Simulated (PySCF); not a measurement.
## Ionisation energy of At⁵⁷⁺ by level of theory

At⁵⁷⁺ [Ar] 3d10 (1S) → At⁵⁸⁺ [Ar] 3d9 (2D), as a difference of total energies. Computed with PySCF 2.14 in an uncontracted even-tempered set (16 s from 15 bohr⁻², ratio 2.5; 10 p from 20 bohr⁻², ratio 2.5; 7 d from 20 bohr⁻², ratio 2.5; 4 f from 82 bohr⁻², ratio 2.7; 3 g from 120 bohr⁻², ratio 2.7), with the non-relativistic Hamiltonian (point nucleus). Correlated levels: outer shells: [Ne] frozen; virtual orbitals above 40 to 60 times the deepest correlated orbital energy dropped. The calculations carry no spin-orbit coupling.

```
            method  ionisation energy (eV)
               UHF                  6004.9
               LDA                  6000.9
               PBE                  6000.2
              PBE0                  6002.0
            r2SCAN                  6002.5
              MN15                  5996.0
MP2 (outer shells)                  6006.5
```

Task: Estimate what SCS-MP2 (outer shells) gives.

Result: 6006.2 eV, closest to MP2 (outer shells) among the rows shown.

Task: Estimate what PBEsol gives.

Result: 6000.1 eV, closest to PBE among the rows shown.

A first-order spin-orbit estimate (lowest level to lowest level, LS coupling) adds -47.472 eV.

The gap to the reference is mostly relativistic.

For comparison: 5976 ± 6 eV (theoretical estimate listed by NIST; NIST Atomic Spectra Database, ionization energies).
